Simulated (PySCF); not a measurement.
**Ionisation energy of Bk⁸⁴⁺ by level of theory**

Bk⁸⁴⁺ [Ne] 3s2 3p1 [3p1/2^1, M_J = 1/2] → Bk⁸⁵⁺ [Ne] 3s2, as a difference of total energies. Calculation: PySCF 2.14, in an uncontracted even-tempered set (17 s from 36 bohr⁻², ratio 2.4; 15 p from 47 bohr⁻², ratio 2.4; 4 d from 150 bohr⁻², ratio 2.6; 4 f from 230 bohr⁻², ratio 2.6); the two-component X2C-1e Hamiltonian. Correlated levels: 1s2 frozen; the 50 highest virtual spinors dropped. "Screened" scales the spin-orbit matrix elements by Boettger's factors to mimic the two-electron term; Breit and QED terms are absent.

```
                    method  ionisation energy (eV)
           GHF (spin-free)                 12281.5
          GMP2 (spin-free)                 12282.3
 GHF (screened spin-orbit)                 13317.6
GMP2 (screened spin-orbit)                 13317.3
```

Breit and QED terms and the two-electron picture change are absent.

The spin-free rows lack the spin-orbit shift.

For comparison: 13300 ± 200 eV (theoretical estimate listed by NIST; NIST Atomic Spectra Database, ionization energies).
